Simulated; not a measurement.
Results of a calculation; reference values are marked as such.
Correlation energies from several functionals, in hartree. Species: Li [He] 2s1; Rf4+ [Rn] 5f14; H 1s1; Be+ [He] 2s1; Zn [Ar] 3d10 4s2. Level of theory: non-relativistic Kohn-Sham, LDA (Slater exchange, Perdew-Wang correlation), spin-polarised, spherical densities, point nucleus (a radial shooting solver on a logarithmic mesh with Libxc functionals). Every spin shell is full or empty, so the densities are truly spherical. Functionals are evaluated on that one density, not self-consistently.

functional,Li,Rf4+,H,Be+,Zn
PW92,-0.15016,-11.043,-0.021698,-0.17228,-2.6528
VWN5,-0.15083,-11.086,-0.021658,-0.17312,-2.6652
PZ,-0.14953,-11.058,-0.021838,-0.17149,-2.6488
Chachiyo,-0.14699,-10.936,-0.021735,-0.16886,-2.6118
PBE,-0.050761,-6.6522,-0.0057148,-0.053690,-1.4005
PBEsol,-0.064210,-7.3979,-0.0076615,-0.068555,-1.6076
P86,-0.052176,-7.4374,-0.0026280,-0.054592,-1.5946
PW91,-0.056852,-7.1169,-0.0063152,-0.061737,-1.5207
AM05,-0.13110,-10.470,-0.018959,-0.15060,-2.4414
OP (B88),-0.061758,-5.5866,0,-0.068420,-1.3756
TPSS,-0.048941,-6.6487,0,-0.051880,-1.4048
revTPSS,-0.052013,-6.6918,0,-0.054803,-1.4290
r2SCAN,-0.046033,-6.7091,0,-0.050397,-1.4347
Tao-Mo,-0.034351,-6.5366,0,-0.036904,-1.3356

Run times: 5 timed runs behind this took 0.11 to 0.51 s of wall time each (median 0.14 s), on one thread (processor not recorded).
